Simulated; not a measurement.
Calculated with an electronic-structure code (gas phase, PBE0-D4/def2-TZVP geometries, no zero-point term in ΔE). CCSD(T)/CBS is the MP2 limit (def2-TZVPP, def2-QZVPP) plus CCSD(T) − MP2 in def2-TZVPP, frozen cores. This one scheme is used for every species. DFT in def2-TZVPP. B3LYP here is the variant with VWN-RPA as its local correlation; programs differ in this. For Ge outer-core shells are correlated without core-valence functions, which leaves a few kJ/mol of doubt a bond. Scalar relativity is left out up to krypton. Each species was taken in one conformer, which may not be the lowest.

`CC[Si]O` + `C[BH][GeH3]` → `C[Si]O` + `CC[BH][GeH3]`  (redistribution)

**Question.** Is it downhill or uphill in electronic energy at CCSD(T)/CBS, and by how much? (An estimate is asked.)

**Answer.** The program gave: Downhill: ΔE = -0.8 kcal/mol.

**Question.** What do these levels give: PBE-D4, r2SCAN-D4, PBE0-D4, B3LYP-D4, B2PLYP, PBE, PBE0, B3LYP, SCS-MP2/def2-TZVPP, CCSD(T)/def2-TZVPP, HF/def2-QZVPP, HF/CBS(def2)? (Best estimate.)

**Answer.** The program gave: PBE-D4 -0.2, r2SCAN-D4 -0.3, PBE0-D4 -0.4, B3LYP-D4 -0.4, B2PLYP -0.5, PBE -0.1, PBE0 -0.3, B3LYP -0.3, SCS-MP2/def2-TZVPP -0.7, CCSD(T)/def2-TZVPP -0.7, HF/def2-QZVPP -1.0, HF/CBS(def2) -1.0 kcal/mol.

Largest T1 diagnostic among the species: 0.014.

Wall times of runs on species here (7 to 13 atoms): PBE-D4/def2-TZVPP single point (4 runs), 1.6 to 3.5 s each; CCSD(T)/def2-TZVPP single point (4 runs), 19 s to 4.3 min each. They ran on 2 to 4 threads of Arm Neoverse V1 or Arm Neoverse V2 (where recorded). Some hosts were shared, and the program was a development build.
